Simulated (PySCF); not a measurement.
**A survey of 19F NMR shifts**

[PySCF 2.14.0 with density-fitted response routines: GFN2-xTB geometry; GIAO PBE0/pcSseg-1 shieldings; single conformer; no solvent model; rapidly exchanging positions averaged; no relativistic terms]

Shieldings were converted by a linear fit to measured shifts: 19F (scatter 6.0 ppm rms, 7.0 ppm with the 5 outliers that the fit left out vs CFCl3, solution or neat liquid, with a term for F on sp3 carbon). A few per cent of atoms miss by over 2 rms, more outside the fitted compound classes.

(1) Give the 19F shifts of `Cc1cpccc1F`, `C=C(F)OCOCF`.

(2) Order these by 19F shift, lowest first.
A. O=C(O)CCC(F)F
B. FC1(F)OCCCO1
C. Cc1cpccc1F

Results:

(1) 
```json
{"compound": "Cc1cpccc1F", "environment": "aryl fluorine", "δ (ppm)": "-104.5"}
{"compound": "[CH2:1]=[C:2]([F:3])[O:4][CH2:5][O:6][CH2:7][F:8]", "environment": "F3: vinylic fluorine", "δ (ppm)": "-91.0"}
{"compound": "[CH2:1]=[C:2]([F:3])[O:4][CH2:5][O:6][CH2:7][F:8]", "environment": "F8: fluorine on an sp3 carbon", "δ (ppm)": "-166.6"}
```

(2) A (-123.4 ppm, fluorine of a CF2 group), C (-104.5 ppm, aryl fluorine), B (-65.9 ppm, fluorine of a CF2 group).

Cost: 5 timed runs behind this (PBE0/pcSseg-1 NMR shielding; inputs of 14 atoms) took 18 to 53 s of wall time each (median 33 s), on one thread of Arm Neoverse N1 or Arm Neoverse V2 (where recorded). Some hosts were shared with other jobs, which can slow a run.
